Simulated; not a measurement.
C2H6N4PdS2, relaxed as a singlet with RKS PBE0-D4/def2-SVP, starting from the GFN2-xTB geometry. Force threshold 0.02 eV/Å.

In the def2 sets Pd takes a core potential; there is no spin–orbit coupling. Another isomer (singlet) lies 0.25 eV lower at PBE0-D4/def2-TZVP; other spin states weren't run for this one.

Start:

```xyz
15

C    -0.0107   -0.4420   -2.6079
C     2.2380    1.0710    0.9401
N    -1.0671   -0.1337   -2.9716
N     2.4575    0.5267    1.9392
N    -0.8301    1.3144    1.1400
N    -0.7729   -1.7670    0.0629
Pd    0.4006    0.1117   -0.2986
S     1.4788   -0.9607   -2.0692
S     1.8807    1.9083   -0.4563
H    -1.8344    1.1522    1.1438
H    -0.6545    2.2910    0.8984
H    -0.4520    1.1444    2.0715
H    -1.6119   -1.7089   -0.5140
H    -1.0316   -1.9846    1.0223
H    -0.1904   -2.5229   -0.3006
```

| step | energy (eV) | largest force component (eV/Å) | SCF passes |
| --- | --- | --- | --- |
| 1 | -33253.6813 | 1.379 | 21 |
| 2 | -33254.0434 | 1.007 | 24 |
| 3 | -33254.2341 | 0.500 | 23 |
| 4 | -33254.3336 | 0.293 | 23 |
| 5 | -33254.4100 | 0.375 | 23 |
| 6 | -33254.4727 | 0.456 | 22 |
| 7 | -33254.5460 | 0.218 | 25 |
| 8 | -33254.5852 | 0.456 | 22 |
| 9 | -33254.6046 | 0.609 | 26 |
| 10 | -33254.6339 | 0.365 | 24 |
| 11 | -33254.6651 | 0.140 | 22 |
| 12 | -33254.6798 | 0.061 | 22 |
| 13 | -33254.6861 | 0.044 | 24 |
| 14 (rejected) | -33254.6745 | 0.546 | 24 |
| 15 | -33254.6886 | 0.032 | 25 |
| 16 | -33254.6895 | 0.097 | 25 |
| 17 | -33254.6909 | 0.029 | 24 |
| 18 | -33254.6912 | 0.028 | 24 |
| 19 | -33254.6913 | 0.003 | 24 |

Force components are those of the run's own axes.

End:

```xyz
15

C    -0.0863   -1.1966   -3.0401
C     2.3492    1.8419    1.3331
N    -1.0826   -1.6339   -3.4693
N     2.3728    2.0152    2.4896
N    -0.3047    0.7820    1.5989
N    -1.2584   -1.2263   -0.4202
Pd    0.3758    0.1036   -0.2811
S     1.2959   -0.5973   -2.3061
S     2.1875    1.5714   -0.3128
H    -0.7670    0.0752    2.1704
H    -0.9546    1.5633    1.4965
H     0.4939    1.1416    2.1444
H    -1.4679   -1.4098   -1.4136
H    -2.1202   -0.8983    0.0151
H    -1.0333   -2.1319   -0.0048
```

Bonds lost: C1–Pd7, C2–Pd7 (atoms count from 1).

No frequencies were taken in this run, so the end may be a saddle point.

Hardware: 4 threads of Arm Neoverse V1 on a shared host. Wall time 97 s, peak host memory 0.62 GiB.
